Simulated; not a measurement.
All-electron atom: Hs I in [Rn] 5f14 6d6.5 7s1.5 (fractional occupations, a model configuration).

All-electron calculation, scalar-relativistic Kohn-Sham, r2SCAN, spin-unpolarised, spherical densities, finite nucleus; meta-GGA in the generalised Kohn-Sham scheme; Fermi nuclear charge, rms radius 5.97 fm (estimated from 0.836 A^(1/3) + 0.57 fm). Program: a radial shooting solver on a logarithmic mesh with Libxc functionals.

Energy parts (hartree):
part                        energy
total                  -42530.4642
kinetic                 54628.1687
electron-nucleus      -111863.3408
Hartree                 15340.7946
exchange-correlation     -636.0867

Orbitals (lengths in bohr, moments of r in powers of bohr; <r^-3> diverges for s and p1/2; r(max) is where P^2 peaks; r(90%) holds 90 % of the orbital's charge):
orbital	occ.	eigenvalue (hartree)	r(max)	<r^2>	<r^-3>	r(90%)
1s	2	-6405.427	0.005801	0.0001598	-	0.0199
2s	2	-1282.370	0.03681	0.002333	-	0.0696
2p	6	-987.9136	0.03346	0.002341	97510	0.0717
3s	2	-340.6335	0.1059	0.01509	-	0.169
3p	6	-261.4297	0.1132	0.01763	25300	0.185
3d	10	-209.3711	0.09364	0.01499	2336	0.175
4s	2	-95.39142	0.2348	0.06765	-	0.350
4p	6	-69.66808	0.2595	0.08376	7229	0.391
4d	10	-49.74662	0.2621	0.09044	626.9	0.413
4f	14	-30.71236	0.2222	0.08291	146.3	0.408
5s	2	-23.65775	0.4718	0.2674	-	0.688
5p	6	-15.26527	0.5351	0.3529	1970	0.794
5d	10	-8.14148	0.5902	0.4599	149.2	0.919
6s	2	-3.88134	0.9556	1.183	-	1.46
6p	6	-1.75419	1.162	1.897	349.2	1.87
5f	14	-1.58100	0.6684	0.7553	23.42	1.23
7s	1.5	-0.28029	2.369	8.873	-	4.12
6d	6.5	-0.17809	1.594	5.288	12.00	3.30

The highest occupied level is 6d at -4.846 eV. Summed over all electrons, <r^2> = 82.26 bohr^2, which gives a Langevin (diamagnetic) susceptibility term of -65.1 x 10^-6 cm^3/mol.

The calculation behind this needed 0.22 s on one thread (processor not recorded).
